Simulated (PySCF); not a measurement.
**Unknown compound**

The spectra below were simulated for a compound C₉H₁₂.

$^{1}$H NMR (400 MHz, computed): δ 7.31 (m, 2H), 7.30 (m, 1H), 2.41 (s, 6H), 2.26 (s, 3H).

$^{13}$C{$^{1}$H} NMR (computed): δ 141.0 (C), 139.5 (C), 133.3 (CH), 131.3 (CH), 23.9 (CH3), 17.5 (CH3).

Theory: geometry from GFN2-xTB, shieldings: GIAO PBE0/pcSseg-1, in PySCF (averaged over atoms made equivalent by symmetry, fast rotation or ring inversion, no solvent model, no relativistic terms, one conformer).

References, each an isolated molecule treated in the same way: $^{1}$H (σ = 31.72 ppm), $^{13}$C (σ = 186.93 ppm) against TMS.

Problem. Choose the structure that fits.
A. C1CC1[C@]12C[C@@H]3[C@H](C1)[C@@H]32
B. C=CCC1=CCC=CC1
C. Cc1cccc(C)c1C

Solution. C. 

The formula gives 4 degrees of unsaturation (1 ring in the answer). 6 carbon signals for 9 carbons: some carbons are equivalent by symmetry or fast rotation. Carbon types of the structure: 3 × C, 3 × CH, 3 × CH3, which accounts for all hydrogens. δC 141.0, 139.5: substituted aromatic carbon. δC 133.3, 131.3: aromatic CH; the aromatic region. δC 23.9, 17.5: methyl carbon on an aromatic ring; aliphatic region, no heteroatom directly attached. δH 7.31, 7.30: hydrogen on an aromatic CH; ring-current deshielding. δH 2.41, 2.26: hydrogen on a methyl carbon on an aromatic ring; benzylic-type position, deshielded by the ring.

The others: C=CCC1=CCC=CC1 would give 9 carbon signals, not 6; C1CC1[C@]12C[C@@H]3[C@H](C1)[C@@H]32 would give 7 signals for carbon-bound and other non-exchanging H, not 4.

Shifts are as computed. Against solution values, carbons near 30 ppm lie about +3 ppm off and those near 130 ppm about +5 ppm. Of 1211 compounds with measured shifts, 218 miss one by over three times the rms of a fit or turn the order of signals round; such compounds aren't used in these exercises. No couplings were computed; multiplicities are counted from neighbouring protons, with m where these are inequivalent, close in shift, in a saturated or five-membered ring or joined by F or P, and br s for small geminal =CH2 splittings.

Timing: 3 timed runs behind this (PBE0/pcSseg-1 NMR shielding; inputs of 21 atoms) took 37 to 49 s of wall time each, on one thread of Arm Neoverse V1 (where recorded). Some hosts were shared with other jobs, which can slow a run.
